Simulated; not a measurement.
Problem. Mt, configuration [Rn] 5f14 6d7 7s2 (a chosen configuration; the ground configuration is not known). Calculated with a radial shooting solver on a logarithmic mesh with Libxc functionals: Dirac Kohn-Sham, BLYP, spin-unpolarised, spherical densities, point nucleus; open shells fill j = l - 1/2 first.

Spin-orbit splittings of the eigenvalues, e(l+1/2) - e(l-1/2), with zeta = 2 splitting/(2l+1) and mean radii in bohr:

shell  occ.  splitting (eV)  zeta (eV)  <r> j=l-1/2  <r> j=l+1/2
2p        6            9339       6226      0.03314      0.04605
3p        6            2245       1497       0.1037       0.1268
3d       10           394.7      157.9       0.1082       0.1145
4p        6           632.4      421.6       0.2362       0.2786
4d       10           104.5      41.79       0.2704       0.2818
4f       14           30.37      8.678       0.2616       0.2669
5p        6           176.8      117.9       0.4880       0.5732
5d       10               ?          ?       0.6110       0.6374
5f       14           4.907      1.402       0.7687       0.7884
6p        6           33.57      22.38        1.081        1.331
6d        7           2.165     0.8659        1.905        2.102

Estimate the 5d splitting.

Solution. 25.25 eV (zeta = 10.10 eV).

Cost: the calculation behind this took 0.22 s of wall time on one thread (processor not recorded).
